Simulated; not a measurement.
Results of a calculation; reference values are marked as such.
Kr II, 35 electrons, occupied as [Ar] 3d10 4s2 4p5. Code: a radial shooting solver on a logarithmic mesh with Libxc functionals. Model: Dirac Kohn-Sham, LDA (Slater exchange, Perdew-Wang correlation), spin-unpolarised, spherical densities, finite nucleus; open shells fill j = l - 1/2 first; Fermi nuclear charge, rms radius 4.1884 fm.

Unscreened Slater integrals over Kohn-Sham orbitals (hartree). Large and small components are both included. Empty in this configuration: 5s1/2.

| integral | value |
|---|---|
| F0(4p3/2,4p3/2) | 0.49103 |
| F2(4p3/2,4p3/2) | 0.25519 |
| F0(4p3/2,4p1/2) | 0.49610 |
| G2(4p3/2,4p1/2) | 0.25757 |
| F0(4p3/2,4s1/2) | 0.53225 |
| G1(4p3/2,4s1/2) | 0.35041 |
| F0(4p3/2,3d5/2) | 0.64354 |
| F2(4p3/2,3d5/2) | 0.13178 |
| G1(4p3/2,3d5/2) | 0.043400 |
| G3(4p3/2,3d5/2) | 0.040259 |
| F0(4p3/2,5s1/2) | 0.25618 |
| G1(4p3/2,5s1/2) | 0.023377 |
| F0(4p1/2,4p1/2) | 0.50137 |
| F0(4p1/2,4s1/2) | 0.53894 |
| G1(4p1/2,4s1/2) | 0.35875 |
| F0(4p1/2,3d5/2) | 0.65593 |
| G3(4p1/2,3d5/2) | 0.042311 |
| F0(4p1/2,5s1/2) | 0.25683 |
| G1(4p1/2,5s1/2) | 0.022217 |
| F0(4s1/2,4s1/2) | 0.58711 |
| F0(4s1/2,3d5/2) | 0.75118 |
| G2(4s1/2,3d5/2) | 0.063740 |
| F0(4s1/2,5s1/2) | 0.26132 |
| G0(4s1/2,5s1/2) | 0.012907 |
| F0(3d5/2,3d5/2) | 1.6445 |
| F2(3d5/2,3d5/2) | 0.78975 |
| F4(3d5/2,3d5/2) | 0.49733 |
| F0(3d5/2,5s1/2) | 0.27841 |
| G2(3d5/2,5s1/2) | 0.0065827 |
| F0(5s1/2,5s1/2) | 0.20461 |

The calculation behind this needed 0.14 s of wall time on one thread (processor not recorded).
